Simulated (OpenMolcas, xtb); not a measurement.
## CH4F2NSi (SMILES [CH2][Si](N)(F)F): the dipole moment, rung by rung

CH4F2NSi has 9 atoms, charge 0, and is taken as a doublet. As SMILES, `[CH2][Si](N)(F)F`. The shape is that of a PBE0-D4/def2-TZVP optimisation. This is one conformer, not always the lowest.

| atom | x (Å) | y (Å) | z (Å) |
| --- | --- | --- | --- |
| C | -0.7631 | 1.1609 | -0.6673 |
| Si | 0.5131 | -0.0626 | -0.2223 |
| N | 0.0409 | -1.0271 | 1.0797 |
| F | 0.8675 | -0.8654 | -1.5526 |
| F | 1.8911 | 0.6050 | 0.2090 |
| H | -1.3410 | 1.6942 | 0.0797 |
| H | -0.9756 | 1.4301 | -1.6964 |
| H | -0.8636 | -1.4657 | 1.1129 |
| H | 0.7195 | -1.5157 | 1.6402 |

Each level gives the dipole moment (D). The values are calculated.

| level | kind | program | value (D) | CPU time |
| --- | --- | --- | --- | --- |
| GFN0-xTB | semi-empirical | xtb | 2.80 | – |
| UHF/def2-SVP | Hartree–Fock | OpenMolcas | 2.82 | 11 s |
| USVWN5/def2-SVP | LDA | OpenMolcas | 2.56 | 30 s |
| UPBE/def2-SVP | GGA | OpenMolcas | 2.47 | 47 s |
| UM06-L/def2-SVP | meta-GGA | OpenMolcas | 2.59 | 55 s |
| UTPSS/def2-SVP | meta-GGA | OpenMolcas | 2.46 | 61 s |
| UB3LYP/def2-SVP | global hybrid | OpenMolcas | 2.57 | 46 s |

The values span 2.46 to 2.82 D. Magnitudes only. Times are those of the runs behind each value, whatever else they computed, on shared processors of several kinds: orders of magnitude only.

Hardware used for the timed runs behind this: one thread of Intel Xeon Platinum 8375C (Ice Lake). The hosts were shared with other jobs.
